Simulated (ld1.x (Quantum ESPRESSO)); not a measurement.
Building the PAW potential for bismuth (LDA (PZ), fully relativistic).

The input file (ld1.x (Quantum ESPRESSO) 7.5):

```
&input
   title='Bi', zed=83., rel=2, dft='PZ', iswitch=3,
   config='[Xe] 4f14 5d10 6s2 6p2', rel_dist='average',
   nld=5, rlderiv=1.80, eminld=-10.0, emaxld=5.0, deld=0.04
 /
 &inputp
   pseudotype=3, lpaw=.true., tm=.true., lloc=-1, rcloc=1.15,
   nlcc=.true., new_core_ps=.true., rcore=0.90,
   which_augfun='PSQ', rmatch_augfun_nc=.true.,
   file_pseudopw='Bi.UPF', file_wfcaegen='ae.wfc', file_wfcncgen='nc.wfc', file_beta='beta', file_chi='chi', file_wfcusgen='us.wfc'
 /
6
6S  1  0   2.00   0.00  1.20  1.65  0.0
6S  1  0   0.00  -0.75  1.20  1.65  0.0
5P  2  1   6.00   0.00  1.20  1.45  0.0
6P  3  1   2.00   0.00  1.20  1.45  0.0
5D  3  2  10.00   0.00  0.90  1.25  0.0
5D  3  2   0.00  -2.25  0.90  1.25  0.0
 &test
   configts(1)='5p6 5d10 6s2 6p2'
 /
```

Command:

```bash
ld1.x < Bi.in > Bi.out
```

The program printed (shortened: banner, matrices, multipoles, cross overlaps and the repeated all-electron block are left out):

```
[... start of the log left out ...]

       Warning: n=2, l=1 expected 0 nodes, found 1
       Setting wfc to zero for this iteration
       (This warning will only be printed once per wavefunction)

       Zero norm: self consistency problem; state:  1 (l=  1, j=0.5)
       Zero norm: self consistency problem; state:  5 (l=  0, j=0.5)

       Warning: n=3, l=1 expected 1 nodes, found 2
       Setting wfc to zero for this iteration
       (This warning will only be printed once per wavefunction)

       Zero norm: self consistency problem; state:  5 (l=  0, j=0.5)
       Zero norm: self consistency problem; state:  1 (l=  1, j=0.5)
       Zero norm: self consistency problem; state:  2 (l=  1, j=1.5)
       Zero norm: self consistency problem; state:  5 (l=  0, j=0.5)
       Zero norm: self consistency problem; state:  1 (l=  1, j=0.5)
       Zero norm: self consistency problem; state:  2 (l=  1, j=1.5)
       Zero norm: self consistency problem; state:  5 (l=  0, j=0.5)
       Zero norm: self consistency problem; state:  7 (l=  1, j=1.5)
       Zero norm: self consistency problem; state:  1 (l=  1, j=0.5)

       Warning: n=3, l=2 expected 0 nodes, found 1
       Setting wfc to zero for this iteration
       (This warning will only be printed once per wavefunction)

       Zero norm: self consistency problem; state:  3 (l=  2, j=1.5)
       Zero norm: self consistency problem; state:  4 (l=  2, j=2.5)
       Zero norm: self consistency problem; state:  5 (l=  0, j=0.5)

 %%%%%%%%%%%%%%%%%%%%%%%%%%%%%%%%%%%%%%%%%%%%%%%%%%%%%%%%%%%%%%%%%%%%%%%%%%%%%%
     Error in routine new_paw_hamiltonian (1):
     negative rho
 %%%%%%%%%%%%%%%%%%%%%%%%%%%%%%%%%%%%%%%%%%%%%%%%%%%%%%%%%%%%%%%%%%%%%%%%%%%%%%

     stopping ...
```

The run stopped because the pseudo-density turned negative during the self-consistent test, most likely because a state had been found with a wrong node count and its wave set to zero before.

The run took about 0.82 s on one core of a shared server CPU.
